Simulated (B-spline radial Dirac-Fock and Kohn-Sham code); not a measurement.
## Ionisation of each subshell: Bh¹⁴⁺

System: the Bh¹⁴⁺ ion in the configuration [Rn] 5f7 (tabulated as the ground configuration, which this calculation does not bear out); nuclear rms radius 5.9733 fm (A = 270).

Input of the calculation (task.json; shells as n, l, electrons):

```json
{"items": [{
  "Z": 107,
  "q": 14,
  "cfg": [[1, 0, 2], [2, 0, 2], [2, 1, 6], [3, 0, 2], [3, 1, 6], [3, 2, 10], [4, 0, 2], [4, 1, 6], [4, 2, 10], [4, 3, 14], [5, 0, 2], [5, 1, 6], [5, 2, 10], [5, 3, 7], [6, 0, 2], [6, 1, 6]],
  "A": 270,
  "rrms": 5.9733,
  "do": ["binding"]
}]}
```

Launch: `python xray_run.py task.json out`

Model: Dirac-Fock ΔSCF + Breit + QED. Program: an atomic code on a B-spline grid. Electron correlation is not included. Energies are counted from the vacuum level.

All terms are in eV, carry their sign (relaxation lowers the binding energy) and add up to the binding energy; ⟨r⟩ is the mean radius of the orbital in the initial state.

```
  subshell  −ε (Koopmans)  relaxation    Breit      QED  binding energy  ⟨r⟩ (bohr)
    K (1s)       170529.9     -116.31  -828.57  -444.91        169140.2       0.011
   L1 (2s)        34347.9      -66.38  -112.61   -81.95         34086.9       0.044
L2 (2p1/2)        33315.9      -73.83  -187.46   -13.94         33040.7       0.035
L3 (2p3/2)        24920.5      -63.45   -85.47   -12.01         24759.5       0.047
   M1 (3s)         9399.0      -35.89   -23.91   -18.80          9320.3       0.116
M2 (3p1/2)         8917.7      -38.03   -39.82    -3.73          8836.1       0.108
M3 (3p3/2)         6893.4      -32.46   -17.03    -3.47          6840.5       0.130
M4 (3d3/2)         6157.2      -36.82   -16.36     1.14          6105.2       0.111
M5 (3d5/2)         5794.2      -35.16   -10.91     0.32          5748.4       0.117
   N1 (4s)         2872.7      -15.47    -6.09    -5.25          2845.9       0.248
N2 (4p1/2)         2642.8      -15.88   -10.23    -0.90          2615.8       0.245
N3 (4p3/2)         2070.0      -13.10    -3.71    -0.88          2052.4       0.285
N4 (4d3/2)         1713.0      -13.72    -3.16     0.37          1696.5       0.277
N5 (4d5/2)         1615.6      -12.99    -1.76     0.16          1601.0       0.288
N6 (4f5/2)         1146.7      -14.50    -0.52     0.41          1132.1       0.268
N7 (4f7/2)         1118.9      -14.10     0.12     0.31          1105.3       0.274
   O1 (5s)          937.1       -5.08    -1.60    -1.48           929.0       0.496
O2 (5p1/2)          834.6       -4.94    -2.65    -0.20           826.8       0.506
O3 (5p3/2)          674.1       -3.71    -0.81    -0.20           669.4       0.582
O4 (5d3/2)          519.7       -3.37    -0.57     0.13           515.9       0.617
O5 (5d5/2)          495.0       -3.09    -0.23     0.07           491.8       0.640
 O6,7 (5f)          314.6       -2.31     0.16     0.10           312.6       0.735
   P1 (6s)          359.5       -0.82    -0.45    -0.42           357.8       0.965
P2 (6p1/2)          316.7       -0.79    -0.71    -0.05           315.2       1.009
P3 (6p3/2)          272.0       -0.50    -0.21    -0.05           271.3       1.148
```

For the deepest level, K (1s), the Breit terms make up -0.490 % of the binding energy, QED -0.263 % and orbital relaxation -0.069 %.

Spin-orbit splittings: 2p 8281.1 eV, 3p 1995.6 eV, 3d 356.7 eV, 4p 563.4 eV, 4d 95.48 eV, 4f 26.81 eV, 5p 157.4 eV, 5d 24.07 eV.

Going to the tabulated ground configuration of the next ion removes an electron from O6,7 (5f), computed at 312.6 eV. NIST lists 318 ± 3 eV as the ionisation energy of this species (theoretical), +5.44 eV from the computed value. Where a p, d or f shell is open in either ion the computed value averages over both j values and all terms, while the table refers to the lowest levels; that difference holds spin-orbit splitting (largest in heavy or highly charged ions), term energies where several electrons share open shells, and correlation, and it can reach 10 % or more.
